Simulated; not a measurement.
`O[SiH](O)[SiH](Cl)Cl` + `C=C1C=C1Cl` → `O[SiH](Cl)[SiH](Cl)Cl` + `C=C1C=C1O`  (formal exchange of groups at the Si–O bond)

Isolated molecules relaxed with PBE0-D4/def2-TZVP; ΔE leaves out vibrations. CCSD(T)/CBS adds triple-zeta CCSD(T) − MP2 to the extrapolated MP2 energy (def2 sets, frozen cores). Each species was taken in one conformer, which may not be the lowest.

```json
{"species": "`O[SiH](O)[SiH](Cl)Cl`", "MP2/def2-TZVPP energy (Eh)": "-1650.34462"}
{"species": "`C=C1C=C1Cl`", "MP2/def2-TZVPP energy (Eh)": "-613.46159"}
{"species": "`O[SiH](Cl)[SiH](Cl)Cl`", "MP2/def2-TZVPP energy (Eh)": "-2034.32343"}
{"species": "`C=C1C=C1O`", "MP2/def2-TZVPP energy (Eh)": "-229.48281"}
```

(1) Work out ΔE.

Largest T1 diagnostic among the species: 0.013.

Results:

(1) ΔE = (-2034.32343) + (-229.48281) − (-1650.34462) − (-613.46159) = -0.00003 Eh = 0.00 eV. CCSD(T)/CBS gives -0.04 eV.

In def2-TZVPP, CCSD(T) changes the Hartree–Fock value by +0.09 eV (the triples alone add +0.01 eV) and MP2 changes it by +0.11 eV.

Wall-clock times of runs on species here: PBE0-D4/def2-TZVP vibrational analysis (2 runs), 1.9 to 2.4 min each. They ran on 2 threads of Arm Neoverse V1 or Arm Neoverse V2. Shared hosts; development build.
